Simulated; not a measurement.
Reactions of `OB[O][SnH3]`.

Calculated with an electronic-structure code (gas phase, PBE0-D4/def2-TZVP geometries, no zero-point term in ΔE). CBS: MP2 limit from def2 TZ/QZ plus the TZ coupled-cluster correction, frozen cores. This one scheme is used for every species. Functionals use def2-TZVPP. def2 core potentials past Kr. For Ga, I, Sn outer-core shells are correlated without core-valence functions, which leaves a few kJ/mol of doubt a bond. Scalar relativity is left out up to krypton. One conformer a species, not always the lowest. Close contacts that the SMILES don't draw, and that count in the energies: Sn···O 2.65 Å in `CC(=O)[O][SnH3]`; Ga···O 2.21 Å in `OB[NH][GaH2]`.

```csv
reaction,PBE0-D4 (kJ/mol),MP2/CBS(def2) (kJ/mol),CCSD(T)/CBS(def2) (kJ/mol)
`OB[O][SnH3]` + acetic acid → `CC(=O)[O][SnH3]` + `OBO`,-17,-18,-17
`OB[O][SnH3]` + HI → `[SnH3][I]` + `OBO`,-92,-93,-84
`OB[O][SnH3]` + `C[SiH2]N` → `C[SiH2][NH][SnH3]` + `OBO`,22,21,23
`OB[O][SnH3]` + `CSS` → `CS[S][SnH3]` + `OBO`,-41,-39,-33
`OB[O][SnH3]` + `[NH2][GaH2]` → `OB[NH][GaH2]` + `[OH][SnH3]`,51,53,55
`OB[O][SnH3]` + `CC(=N)S` → `CC(=N)SBO` + `[OH][SnH3]`,81,84,88
`OB[O][SnH3]` + `N#CO` → `N#COBO` + `[OH][SnH3]`,27,27,28
`OB[O][SnH3]` + `F[Si](F)(Cl)[SiH2]Cl` → `OB[Si](F)(F)Cl` + `Cl[SiH2][O][SnH3]`,41,28,30
```

Largest T1 diagnostic: 0.016, for `CC(=O)[O][SnH3]`.

Wall-clock times of runs on species here (2 to 13 atoms): PBE0-D4/def2-TZVPP single point (20 runs), 0.35 to 5.5 s each; CCSD(T)/def2-TZVPP single point (20 runs), 0.8 s to 5.8 min each. They ran on 2 to 4 threads of various AMD EPYC, Arm Neoverse and Intel Xeon processors (where recorded). Some hosts were shared, so the times are rough. The program was a development build.
